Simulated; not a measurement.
Nudged elastic band run: CH$_{6}$AlNS

Input:

```yaml
crystal:
  periodic: [false, false, false]
  atoms:
    - { symbol: Al, position_ang: [-0.191628, -0.100572, -0.225349] }
    - { symbol: "N", position_ang: [0.745006, 1.182781, -1.043859] }
    - { symbol: S, position_ang: [-1.727659, -1.203516, -1.382908] }
    - { symbol: H, position_ang: [-1.511295, -0.505678, -2.533404] }
    - { symbol: C, position_ang: [0.098131, -0.566788, 1.655789] }
    - { symbol: H, position_ang: [1.466162, 1.742575, -0.582269] }
    - { symbol: H, position_ang: [0.664676, 1.46912, -2.021807] }
    - { symbol: H, position_ang: [0.497855, -1.598349, 1.751783] }
    - { symbol: H, position_ang: [-0.854202, -0.537545, 2.225522] }
    - { symbol: H, position_ang: [0.812952, 0.118072, 2.156601] }
magnetization:
  spin_polarized: true
basis:
  gaussian: { orbitals: def2-SVP }
hamiltonian:
  xc: pbe
neb:
  order_check: false
  images: 5
  f_tol: 0.05
  max_iterations: 60
  final_atoms:
    - { symbol: Al, position_ang: [-0.80883426, -0.4404354, -0.10088083] }
    - { symbol: "N", position_ang: [0.39601047, 0.75879341, -1.32690546] }
    - { symbol: S, position_ang: [-2.40971969, -0.92289287, -1.30098778] }
    - { symbol: H, position_ang: [-0.19594616, 0.72945072, -2.17733571] }
    - { symbol: C, position_ang: [0.14862653, -0.54688991, 1.615434] }
    - { symbol: H, position_ang: [0.51348255, 1.74694303, -1.05282861] }
    - { symbol: H, position_ang: [1.33161111, 0.39919863, -1.57325427] }
    - { symbol: H, position_ang: [1.14508021, -1.02821613, 1.50579495] }
    - { symbol: H, position_ang: [-0.43336875, -1.1506858, 2.34214901] }
    - { symbol: H, position_ang: [0.31305599, 0.45483432, 2.06891369] }
  initial_path:
    images:
      - { positions_ang: [[-0.191628, -0.100572, -0.225349], [0.745006, 1.182781, -1.043859], [-1.727659, -1.203516, -1.382908], [-1.511295, -0.505678, -2.533404], [0.098131, -0.566788, 1.655789], [1.466162, 1.742575, -0.582269], [0.664676, 1.46912, -2.021807], [0.497855, -1.598349, 1.751783], [-0.854202, -0.537545, 2.225522], [0.812952, 0.118072, 2.156601]] }
      - { positions_ang: [[-0.31221225, -0.22618064, -0.17236804], [0.6586864, 1.13357461, -1.14616401], [-1.75760024, -1.09573183, -1.49311142], [-1.19426401, -0.20688073, -2.31818184], [0.10211256, -0.61186252, 1.70090222], [1.08084752, 1.83873122, -0.84148532], [0.87603178, 1.26146083, -1.98889198], [0.52797179, -1.62430093, 1.81608282], [-0.80525755, -0.57003784, 2.32317279], [0.82368201, 0.10132783, 2.1201438]] }
      - { positions_ang: [[-0.43279649, -0.35178927, -0.11938709], [0.5723668, 1.08436823, -1.24846902], [-1.78754149, -0.98794767, -1.60331484], [-0.87723303, 0.09191653, -2.10295968], [0.10609412, -0.65693705, 1.74601544], [0.69553304, 1.93488744, -1.10070164], [1.08738756, 1.05380167, -1.95597697], [0.55808857, -1.65025285, 1.88038263], [-0.7563131, -0.60253068, 2.42082358], [0.83441202, 0.08458365, 2.0836866]] }
      - { positions_ang: [[-0.55338074, -0.47739791, -0.06640613], [0.48604719, 1.03516184, -1.35077404], [-1.81748273, -0.8801635, -1.71351827], [-0.56020204, 0.3907138, -1.88773753], [0.11007568, -0.70201157, 1.79112866], [0.31021856, 2.03104365, -1.35991795], [1.29874335, 0.8461425, -1.92306195], [0.58820536, -1.67620478, 1.94468245], [-0.70736865, -0.63502352, 2.51847437], [0.84514203, 0.06783948, 2.0472294]] }
      - { positions_ang: [[-0.63853191, -0.46507707, -0.0778977], [0.45603495, 0.94303903, -1.34281784], [-2.01489505, -0.89440662, -1.57600811], [-0.43878342, 0.5036261, -1.98427025], [0.12292596, -0.65030435, 1.73256377], [0.37797323, 1.93634345, -1.25755484], [1.30969927, 0.69716121, -1.80645939], [0.77383031, -1.46020856, 1.79838661], [-0.61603535, -0.80691095, 2.45969925], [0.66778001, 0.19683776, 2.05445749]] }
      - { positions_ang: [[-0.72368309, -0.45275624, -0.08938927], [0.42602271, 0.85091622, -1.33486165], [-2.21230737, -0.90864975, -1.43849794], [-0.31736479, 0.61653841, -2.08080298], [0.13577625, -0.59859713, 1.67399889], [0.44572789, 1.84164324, -1.15519172], [1.32065519, 0.54817992, -1.68985683], [0.95945526, -1.24421235, 1.65209078], [-0.52470205, -0.97879838, 2.40092413], [0.490418, 0.32583604, 2.06168559]] }
      - { positions_ang: [[-0.80883426, -0.4404354, -0.10088083], [0.39601047, 0.75879341, -1.32690546], [-2.40971969, -0.92289287, -1.30098778], [-0.19594616, 0.72945072, -2.17733571], [0.14862653, -0.54688991, 1.615434], [0.51348255, 1.74694303, -1.05282861], [1.33161111, 0.39919863, -1.57325427], [1.14508021, -1.02821613, 1.50579495], [-0.43336875, -1.1506858, 2.34214901], [0.31305599, 0.45483432, 2.06891369]] }
```

Run as:

```bash
$ dft run input.yaml --threads 2 --pin off --max-ram 3072MiB --backend cpu --events-out ev --progress --plain --runs-dir out
```

Output, in part (warnings, iteration lines, the closing report on the highest movable image, with atoms numbered from 0):

```
NEB end point (image 0): max|allowed force component| = 4.373e-3 eV/Å (the criterion of neb.relax_end_points is 1.000e-2)
NEB end point (image 6): max|allowed force component| = 2.341e-2 eV/Å (the criterion of neb.relax_end_points is 1.000e-2)
NEB iter   1: max|band force component| = 1.074e1 eV/Å  barrier→ = 2.7943 eV  barrier← = 2.3198 eV  Δτ_max = 0.2000 Å  (207 SCF iters)
NEB iter   2: max|band force component| = 1.404e0 eV/Å  barrier→ = 1.0248 eV  barrier← = 0.5503 eV  Δτ_max = 0.1994 Å  (164 SCF iters)
NEB iter   3: max|band force component| = 1.205e0 eV/Å  barrier→ = 1.1133 eV  barrier← = 0.6389 eV  Δτ_max = 0.1827 Å  (163 SCF iters)
NEB iter   4: max|band force component| = 2.379e-1 eV/Å  barrier→ = 0.9862 eV  barrier← = 0.5117 eV  CI = image 3  Δτ_max = 0.0920 Å  (149 SCF iters)
NEB iter   5: max|band force component| = 1.292e-1 eV/Å  barrier→ = 0.9698 eV  barrier← = 0.4953 eV  CI = image 3  Δτ_max = 0.1096 Å  (149 SCF iters)
NEB iter   6: max|band force component| = 1.021e-1 eV/Å  barrier→ = 0.9601 eV  barrier← = 0.4856 eV  CI = image 3  Δτ_max = 0.0717 Å  (150 SCF iters)
NEB iter   7: max|band force component| = 1.344e-1 eV/Å  barrier→ = 0.9548 eV  barrier← = 0.4804 eV  CI = image 3  Δτ_max = 0.0359 Å  (150 SCF iters)
NEB iter   8: max|band force component| = 9.945e-2 eV/Å  barrier→ = 0.9536 eV  barrier← = 0.4792 eV  CI = image 3  Δτ_max = 0.0359 Å  (148 SCF iters)
NEB iter   9: max|band force component| = 5.701e-2 eV/Å  barrier→ = 0.9527 eV  barrier← = 0.4782 eV  CI = image 3  Δτ_max = 0.0358 Å  (152 SCF iters)
NEB iter  10: max|band force component| = 3.185e-2 eV/Å  barrier→ = 0.9522 eV  barrier← = 0.4777 eV  CI = image 3  Δτ_max = 0.0000 Å  (303 SCF iters)
Total energy: -20039.33267584 eV, -736.4318926897 hartree
Atom 0 at    -0.399331    -0.346734    -0.136563 Å, force     0.006659     0.008347     0.000601 eV/Å
Atom 1 at     0.363492     0.985015    -1.317670 Å, force     0.002471    -0.004397    -0.000483 eV/Å
Atom 2 at    -1.711819    -0.966204    -1.691301 Å, force     0.000554    -0.005226     0.000682 eV/Å
Atom 3 at    -0.639093     0.274159    -1.999296 Å, force    -0.009051     0.000182     0.000870 eV/Å
Atom 4 at     0.144465    -0.654248     1.721039 Å, force     0.012388     0.003270    -0.007912 eV/Å
Atom 5 at     0.187829     1.991434    -1.188056 Å, force    -0.001317    -0.000642     0.002163 eV/Å
Atom 6 at     1.314971     0.884697    -1.698736 Å, force     0.002805     0.003434     0.000425 eV/Å
Atom 7 at     0.349448    -1.730170     1.899944 Å, force    -0.004761    -0.001508     0.001965 eV/Å
Atom 8 at    -0.664337    -0.358637     2.421838 Å, force    -0.004557     0.003169    -0.000324 eV/Å
Atom 9 at     1.054371    -0.079213     1.988901 Å, force    -0.005191    -0.006629     0.002015 eV/Å
Dipole moment:     0.700004     0.559194     0.344220 e Å
```

The run converged. A vibrational analysis at the climbing image gives 2 clearly imaginary modes (1071i, 66i cm⁻¹): a point of higher order, so a lower path passes nearby. The orbitals stay closed-shell, which can raise the energy where a bond breaks towards radicals; this wasn't checked here.

Final band (atoms are numbered from 1 in the order of the input):

| image | path coordinate (Å) | energy (eV) | S3–H4 (Å) | N2–H4 (Å) |
| --- | --- | --- | --- | --- |
| 0 | 0.00 | 0.00 | 1.36 | 3.19 |
| 1 | 0.90 | 0.09 | 1.36 | 2.90 |
| 2 | 1.81 | 0.42 | 1.38 | 2.34 |
| 3 | 2.71 | 0.95 | 1.67 | 1.41 |
| 4 | 3.66 | 0.49 | 2.76 | 1.04 |
| 5 | 4.61 | 0.48 | 2.90 | 1.04 |
| 6 | 5.55 | 0.47 | 2.90 | 1.04 |

Run time: 90 s on 2 threads of Intel(R) Xeon(R) Platinum 8488C (Sapphire Rapids), with other jobs on the host, peak memory 0.18 GiB.
